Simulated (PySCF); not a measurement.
Several structures and their simulated spectra, in scrambled order.

A. `C=Cc1cnn(C(C)C)c1`
B. `O=CN[C@H]1[C@H](C(C)=O)C1`
C. SMILES C=C/C(C)=N\N=C(/C)C=C
D. SMILES O(C)C(=O)C1=CP=CO1
E. `C=C(C)C(F)=C=O`

Spectrum 1. ¹³C{¹H} NMR (computed): δ 192.5 (CH), 164.6 (C), 159.0 (C), 144.8 (CH), 53.9 (CH3).

Spectrum 2. ¹³C{¹H} NMR (computed): δ 208.9 (C), 160.0 (CH), 36.9 (CH), 34.5 (CH3), 32.1 (CH), 17.8 (CH2).

Spectrum 3. ¹³C{¹H} NMR (computed): δ 144.4 (CH), 136.0 (CH), 127.9 (CH), 126.3 (C), 114.8 (CH2), 56.7 (CH), 25.7 (CH3).

Spectrum 4. ¹³C{¹H} NMR (computed): δ 264.5 (C, d, J = 63.2 Hz), 135.8 (C, d, J = 18.6 Hz), 130.7 (C, d, J = 258.2 Hz), 114.8 (CH2), 19.2 (CH3).

Spectrum 5. ¹³C{¹H} NMR (computed): δ 147.4 (CH), 135.5 (C), 135.0 (CH), 131.4 (C), 125.2 (CH2), 120.6 (CH2), 21.6 (CH3), 12.5 (CH3).

PySCF 2.14 calculation with GFN2-xTB geometry, GIAO PBE0/pcSseg-1 shieldings and spin–spin couplings from B3LYP/pcJ-1 (spin–dipole term left out of most H,H and C,H couplings); no solvent, relativity neglected, rapidly exchanging positions averaged, one conformer.

δ = σ(ref) − σ, references computed at the same level: ¹³C (186.93 ppm) against TMS. Splittings of carbon signals by F and P are missing where no couplings were computed. One-bond C–F couplings are unscaled and too large by tens of Hz. Acid and N–H amide carbonyl carbons lie up to 10 ppm further downfield in solution (hydrogen bonding). Shifts are as computed. Against solution values, carbons near 30 ppm lie about +3 ppm off and those near 130 ppm about +5 ppm. Of 1211 compounds with measured shifts, 218 miss one by over three times the rms of a fit or turn the order of signals round; such compounds aren't used in these exercises.

Question: Which spectrum belongs to which compound?

Answer: 1–D, 2–B, 3–A, 4–E, 5–C.

- Spectrum 1 (D): 5 ¹³C signals; δC 164.6 is an ester carbonyl carbon; δC 53.9 is a methyl carbon bonded to O.
- Spectrum 2 (B): 6 ¹³C signals; δC 208.9 is a ketone carbonyl carbon; δC 160.0 is an amide carbonyl carbon.
- Spectrum 3 (A): 7 ¹³C signals; δC 144.4 is an aromatic CH next to a ring nitrogen; δC 136.0 is an alkene CH.
- Spectrum 4 (E): 5 ¹³C signals; δC 135.8 is a fully substituted alkene carbon; δC 114.8 is a terminal =CH2 carbon.
- Spectrum 5 (C): 8 ¹³C signals; δC 147.4 is an alkene CH; δC 135.0 is an alkene CH.

Wall-clock times: PBE0/pcSseg-1 NMR shielding (5 runs, 12 to 22 atoms), 31 s to 3.1 min each; B3LYP/pcJ-1 indirect spin-spin coupling (12 atoms), 94 s. They ran on one thread of AMD EPYC 9R45 or Intel Xeon Platinum 8488C (where recorded). Each time covers all that its run computed. Some hosts were shared, so the times are rough.
